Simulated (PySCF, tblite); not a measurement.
Isomers of C8H13PS, one GFN2-xTB conformer each. Single-point energies are computed at PBE0/pcSseg-1 (PySCF, gas phase, no added dispersion term), electronic only.

Question: Rank them by PBE0/pcSseg-1 energy, lowest first (kcal/mol).
A. `[CH:1]#[C:2][P@@:3](=[S:4])([CH2:5][CH2:6][CH3:7])[CH:8]1[CH2:9][CH2:10]1` with C2–P3–C5–C6 -71°, P3–C5–C6–C7 -175°, C2–P3–C8–C9 166°
B. `[CH:1]#[C:2][CH2:3][P:4]1(=[CH2:5])[CH2:6][CH2:7][S:8][CH2:9][CH2:10]1` with C2–C3–P4–C5 -60°, C3–P4–C6–C7 -162°, P4–C6–C7–S8 68°, C6–C7–S8–C9 -67°, C7–S8–C9–C10 67°
C. `[CH:1]#[C:2][CH2:3][P@:4](=[S:5])([CH2:6][CH3:7])[CH:8]1[CH2:9][CH2:10]1` with C2–C3–P4–S5 177°, C3–P4–C6–C7 67°, C3–P4–C8–C9 -157°
D. `[CH2:1]=[CH:2][C@@H:3]1[CH2:4][CH2:5][P@:6]1(=[S:7])[CH:8]1[CH2:9][CH2:10]1` with C1–C2–C3–C4 -150°, C5–P6–C8–C9 122°, C2–C3–C4–C5 -140°, C3–C4–C5–P6 19°, C4–C5–P6–S7 -135°, P6–C8–C9–C10 106°
E. `CC1=CP=C(C(C)(C)C)S1`
F. `[CH3:1][CH2:2][P@:3]1(=[S:4])[CH:5]=[CH:6][C@@H:7]([CH3:8])[CH:9]=[CH:10]1` with C1–C2–P3–S4 180°, C2–P3–C5–C6 -137°, C5–C6–C7–C8 -94°, C6–C7–C9–C10 -26°, C2–P3–C10–C9 137°
G. `c1(C)scc(p1)C(C)(C)C`
H. `[CH2:1]=[CH:2][C:3]1=[C:4]([CH3:5])[CH2:6][CH2:7][P@@:8]1([CH3:9])=[S:10]` with C1–C2–C3–C4 172°, C3–C4–C6–C7 -18°, C4–C6–C7–P8 23°, C6–C7–P8–C9 87°, C2–C3–P8–C7 -169°

Answer: H (0.0), E (4.9), G (6.3), F (6.9), D (27.4), C (42.8), A (48.0), B (82.4).

As drawn, the lowest has a C=C bond outside aromatic rings, which the highest lacks; the highest has a C≡C bond, which the lowest lacks. Neighbours under 2.5 kcal/mol apart (Cc1cpc(C(C)(C)C)s1 and Cc1pc(C(C)(C)C)cs1; Cc1pc(C(C)(C)C)cs1 and CC[P@]1(=S)C=C[C@@H](C)C=C1) can change places with a better method, another conformer or zero-point energy. GFN2-xTB itself gives, in the same order: 0.0, 4.9, 6.7, 6.1, 20.9, 36.4, 39.9, 78.2. Both levels put the same isomer lowest; measured from each level's own lowest isomer, the values differ by up to 8.1 kcal/mol (C#C[P@@](=S)(CCC)C1CC1: 39.9 against 48.0).

Q: Which frontier levels, dipoles and rotational constants go with these structures?

A: 
| SMILES | HOMO (eV, PBE0/pcSseg-1) | LUMO (eV) | dipole (D) | A, B, C (MHz) |
| --- | --- | --- | --- | --- |
| C=CC1=C(C)CC[P@@]1(C)=S | -6.23 | -1.06 | 5.46 | 1316, 872.8, 660.0 |
| Cc1cpc(C(C)(C)C)s1 | -6.44 | -1.09 | 1.40 | 1786, 742.1, 594.1 |
| Cc1pc(C(C)(C)C)cs1 | -6.61 | -1.12 | 0.79 | 1907, 674.1, 560.5 |
| CC[P@]1(=S)C=C[C@@H](C)C=C1 | -6.15 | -0.90 | 4.93 | 1330, 867.8, 680.0 |
| C=C[C@@H]1CC[P@]1(=S)C1CC1 | -6.42 | -0.29 | 4.24 | 1135, 854.8, 743.9 |
| C#CC[P@](=S)(CC)C1CC1 | -6.52 | 0.28 | 4.00 | 1105, 882.7, 655.9 |
| C#C[P@@](=S)(CCC)C1CC1 | -6.59 | -0.32 | 4.05 | 1216, 682.0, 617.7 |
| C#CCP1(=C)CCSCC1 | -5.58 | 0.65 | 2.09 | 1917, 633.7, 586.9 |

Q: What happens when harmonic zero-point energies from GFN2-xTB frequencies are added?

A: 
```csv
SMILES,ZPE (kcal/mol),electronic (kcal/mol),with ZPE (kcal/mol)
C=CC1=C(C)CC[P@@]1(C)=S,116.2,0.0,0.0
Cc1cpc(C(C)(C)C)s1,118.0,4.9,6.6
Cc1pc(C(C)(C)C)cs1,118.0,6.3,8.1
CC[P@]1(=S)C=C[C@@H](C)C=C1,117.3,6.9,8.1
C=C[C@@H]1CC[P@]1(=S)C1CC1,117.4,27.4,28.6
C#CC[P@](=S)(CC)C1CC1,115.3,42.8,41.9
C#C[P@@](=S)(CCC)C1CC1,116.1,48.0,47.9
C#CCP1(=C)CCSCC1,113.5,82.4,79.7
```

The zero-point energies span 4.5 kcal/mol. The lowest isomer stays, but the order above it changes.

Wall time of the runs with 23 atoms in the input, where recorded: PBE0/pcSseg-1 NMR shielding in PySCF (8 runs), 53 s to 3.4 min each. They ran on one thread of Arm Neoverse V2 (where recorded). Some hosts were shared, so the times are rough.
